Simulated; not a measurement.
The numbers below are computed, except where a source is named.
Problem. These are the eigenvalues of the occupied orbitals of an atom or ion with whole-number occupations (hartree). Level of theory: scalar-relativistic Kohn-Sham, r2SCAN, spin-polarised, spherical densities, finite nucleus; meta-GGA in the generalised Kohn-Sham scheme; Fermi nuclear charge, rms radius of each element as measured or else 0.836 A^(1/3) + 0.57 fm (a radial shooting solver on a logarithmic mesh with Libxc functionals).

orbital  eigenvalue
1s up     -6028.202
1s down   -6026.608
2s up     -1528.532
2s down   -1525.486
2p up     -1311.398

Which element is it, and in what charge state? The configuration may be excited. Open shells, if any, are filled with parallel spins first.

Solution. Z = 102, nobelium, charge +97: No97+ in [He] 2s2 2p1. The list shows which subshells hold electrons but not how many an open one holds; the 1s level, -6028.2 hartree, gives Z - s = 109.8 by -(Z - s)^2/2, which with screening and relativity narrows Z to a few neighbours, and the depths of the outer levels then fix element, charge and occupations together.

Cost: the run behind this took 0.1 s (wall time) on one thread (processor not recorded).
